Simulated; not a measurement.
Calculation: BLYP/cc-pVTZ // B3LYP-D3(BJ)/def2-TZVP, on the linear NCO⁺ cation as a closed-shell singlet. This is an excited state: the ground state of NCO⁺ is a triplet, which is not computed here.

Input:
```yaml
crystal:
  periodic: [false, false, false]
  atoms:
    - { symbol: N, position_ang: [-1.238125, 0.000073, 0.000018] }
    - { symbol: C, position_ang: [0.047288, -0.00021, 0.0] }
    - { symbol: O, position_ang: [1.190837, 0.000137, -0.000018] }
basis:
  gaussian: { orbitals: cc-pVTZ }
hamiltonian:
  xc: blyp
total_charge: 1
```

Output:

```
Functional definition: BLYP
506 factors; their error is unknown
mean field evaluation 1: about -4550.4373 eV, gradient 7.7e1 eV
mean field evaluation 2: about -4397.8436 eV, gradient 2.3e2 eV
mean field evaluation 4: about -4554.5671 eV, gradient 5.0e1 eV
mean field evaluation 8: about -4559.6497 eV, gradient 5.2e0 eV
mean field evaluation 16: about -4559.6823 eV, gradient 1.9e-5 eV
mean field evaluation 32: about -4559.6823 eV, gradient 1.1e-1 eV
mean field evaluation 64: about -4559.6821 eV, gradient 4.0e-1 eV
mean field -4559.68228572 eV, -167.5652333365 hartree, gradient 4.4e-6 eV, S^2 0.000000; 2 other end points of the search recorded, 0 dependent functions left out
reference -4559.68247306 eV, -167.5652402211 hartree; 10, 10 occupied and 80, 80 virtual orbitals, 506 factors
Total energy: -4559.68247306 eV, -167.5652402211 hartree
```
